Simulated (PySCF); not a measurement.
Br₂GaHO. Atoms are numbered in the order given.

```xyz
5

Ga     0.5588     0.0066     0.0000
Br    -0.5639    -1.9701     0.0000
Br    -0.5406     1.9792     0.0000
O      2.3258     0.0392     0.0000
H      2.7294    -0.8364     0.0000
```

The structure is a stationary point at PBE0-D3(BJ)/def2-SVP. The structure was generated by enumeration; whether it is a known compound was not checked. One conformer was computed; it need not be the lowest.

Calculation: PySCF with B3LYP/def2-TZVP.

ESP charges are fitted to the potential on shells at 1.4 to 2.0 van der Waals radii. Atomic charges (e):

```csv
atom,Mulliken,ESP fit,meta-Löwdin,IAO
Ga1,0.61,___,0.78,0.80
Br2,-0.22,___,-0.23,-0.23
Br3,-0.20,___,-0.21,-0.20
O4,-0.50,___,-0.69,-0.74
H5,0.32,___,0.35,0.37
```

Task: Fill in the missing entries. (Estimate from the structure and the level; the computed values follow.)

Result: 
- Ga1, ESP fit: 0.58
- Br2, ESP fit: -0.20
- Br3, ESP fit: -0.15
- O4, ESP fit: -0.59
- H5, ESP fit: 0.37
